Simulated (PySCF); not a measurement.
The numbers below are computed, except where a source is named.
# Ge2H5O5

Ge2H5O5 is a small molecule (built as: Ge site whose three back bonds go to OGeH3, OH, OH; end group OO), neutral, doublet. The structure, one conformer, was relaxed in the gas phase by PBE0-D3(BJ)/def2-SVP. No frequency run checks that it is a minimum.

SMILES: [O][O][Ge]([OH])([OH])[O][GeH3]

```xyz
12

Ge   -0.232    0.897    0.552
O     1.026   -0.142    0.002
Ge    0.927   -1.765   -0.785
O    -1.065    0.227    1.930
O     0.289    2.523    0.920
O    -1.455    1.064   -0.841
O    -1.539   -0.063   -1.498
H     2.247   -2.438   -0.371
H     0.864   -1.556   -2.303
H    -0.285   -2.523   -0.227
H    -1.640    0.864    2.370
H     0.901    2.884    0.268
```
Atoms count from 1 in this order.

EPR values by unrestricted B3LYP, IGLO-III on O, def2-TZVP-core on Ge, pcH-1 on H (-core: s and p functions uncontracted, three tight s functions added).

Predict g and the largest hyperfine couplings. Where does the spin sit?

g = 2.0018, 2.0077, 2.0367. The spin sits on O7 (70 %, bonded to 1 O), O6 (31 %, bonded to 1 Ge + 1 O) by Mulliken populations.
```tsv
atom	isotope	isotropic (MHz)	dipolar, principal values (MHz)
O7	17O	-51.3	-227.5, 112.3, 115.2
O6	17O	-30.6	-116.0, 55.3, 60.7
Ge1	73Ge	8.8	-0.5, -0.1, 0.6
H9	1H	2.5	-2.6, -2.5, 5.0
H10	1H	0.0	-2.2, -2.2, 4.4
H12	1H	0.2	-1.6, -1.5, 3.0
```

How do the isotropic couplings move with BHandHLYP?

O7 -51.3 to -85.4 MHz, O6 -30.6 to -47.9 MHz, Ge1 8.8 to 7.7 MHz, H9 2.5 to 1.9 MHz.

Hyperfine couplings lack scalar relativity, which matters from Cu on.

Timing: of two timed runs behind this (inputs of 12 atoms), the shorter needed 9.2 min of wall time and the longer 9.6 min, on one thread of Intel Xeon Platinum 8488C. The hosts were shared, so the times are rough.
